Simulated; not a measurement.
Rf3+, configuration [Xe] 4f14 5d10 5f14 6p6 7s1 7p2 (not the ground configuration). Method: scalar-relativistic Kohn-Sham, LDA (Slater exchange, Perdew-Wang correlation), spin-unpolarised, spherical densities, finite nucleus; Fermi nuclear charge, rms radius 5.95 fm (estimated from 0.836 A^(1/3) + 0.57 fm); computed with a radial shooting solver on a logarithmic mesh with Libxc functionals.

Unscreened Slater integrals over Kohn-Sham orbitals (cm^-1).

\begin{tabular}{lr}
integral & value \\ \hline
F0(7p,7p) & 62950 \\
F2(7p,7p) & 35043 \\
F0(7p,7s) & 69083 \\
G1(7p,7s) & 38736 \\
F0(7p,5f) & 80962 \\
F2(7p,5f) & 15417 \\
G2(7p,5f) & 4007.5 \\
G4(7p,5f) & 3667.2 \\
F0(7p,6p) & 77565 \\
F2(7p,6p) & 22751 \\
G0(7p,6p) & 4055.7 \\
G2(7p,6p) & 5824.4 \\
F0(7s,7s) & 79116 \\
F0(7s,5f) & 99542 \\
G3(7s,5f) & 5876.5 \\
F0(7s,6p) & 94276 \\
G1(7s,6p) & 11522 \\
F0(5f,5f) & 219670 \\
F2(5f,5f) & 110700 \\
F4(5f,5f) & 73015 \\
F6(5f,5f) & 53909 \\
F0(5f,6p) & 165110 \\
F2(5f,6p) & 70071 \\
G2(5f,6p) & 39767 \\
G4(5f,6p) & 30529 \\
F0(6p,6p) & 143250 \\
F2(6p,6p) & 78897 \\
\end{tabular}

Derived for the open shells (J is the average intra-shell exchange parameter used in DFT+U). 7p: J = F2/5 = 7009 cm^-1.

The calculation behind this needed 0.17 s of wall time on one thread (processor not recorded).
